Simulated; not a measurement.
The gradient vanishes at this geometry of Ge2O4 (point group C1).

```xyz
6

O      1.4683     0.1003    -0.4981
Ge     0.6038     1.6585    -0.5302
O     -1.1103     0.9630    -0.2747
O     -1.2133    -0.4356     0.0080
Ge     0.7612    -1.4835     0.0427
O     -0.5096    -0.7287     1.2524
```
Charge 0, spin multiplicity 1.

Task: Minimum or saddle, according to B3LYP (VWN5)-D3(BJ)/def2-TZVP, restricted?

Result: Minimum. Vibrational wavenumbers (cm⁻¹): 123, 139, 242, 264, 342, 482, 512, 540, 558, 746, 783, 883. The finite-difference Hessian keeps the D3 coordination weights fixed. Another start of this set ends 0.26 kcal/mol lower at this level (three-dimensional, 6 bonds (2 Ge with 2 neighbours, 4 O with 2 neighbours); that end against this one: Ge–O 1.80/1.85 against 1.78/1.82/1.87/1.91 Å; sorted bond angles differing by up to 32°; O–Ge–O–O torsions 23° against 7/77°; Cs). The multiplicity was held at 1; other spin states were not compared, and one may lie lower.
